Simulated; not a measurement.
Input (RI-MP2/def2-TZVPP): A basis named .json is the Basis Set Exchange file of that set.

Input:
```yaml
crystal:
  periodic: [false, false, false]
  atoms:
    - {symbol: C, position_ang: [-0.43645437, 0.17143429, 0.12164125]}
    - {symbol: N, position_ang: [0.67544959, -0.26530887, -0.18824998]}
    - {symbol: H, position_ang: [-1.41011651, -0.44169056, 0.22509177]}
    - {symbol: H, position_ang: [-0.69930434, 1.27024694, 0.36281065]}
basis:
  gaussian:
    orbitals: def2-TZVPP
    fitting: {mean_field: def2-universal-jkfit, correlation: def2-TZVPP-RIFIT.json}
total_charge: -1
magnetization: {spin_polarized: false}
correlation: {method: mp2, electrons: outside_noble_gas}
```

Output:

```
WARN dft: RAYON_NUM_THREADS=1 ignored (pool sized by the plan → 1); use --threads N
Functional definition: HF
integrals: 0.02 GiB planned
188 factors; integrals over basis functions are off by at most 1.0e0 eV
212 factors; integrals over basis functions are off by at most 6.7e-1 eV
mean field: 0.10 GiB planned
mean field evaluation 1: about -2540.6823 eV, gradient 2.1e1 eV
mean field evaluation 2: about -2541.6487 eV, gradient 1.4e1 eV
mean field evaluation 4: about -2542.0817 eV, gradient 1.4e0 eV
mean field evaluation 8: about -2542.0940 eV, gradient 2.8e-6 eV
mean field -2542.09402151 eV, -93.4202321971 hartree, gradient 2.8e-6 eV, S^2 0.000000; 0 other end points of the search recorded, 0 dependent functions left out
2 core orbitals not correlated
reference -2542.09402151 eV, -93.4202321971 hartree; 6, 6 occupied and 82, 82 virtual orbitals, 212 factors
second order -10.29021891 eV of doubles, -0.00000000 eV of singles
Total energy: -2552.38424041 eV, -93.7983907670 hartree
```
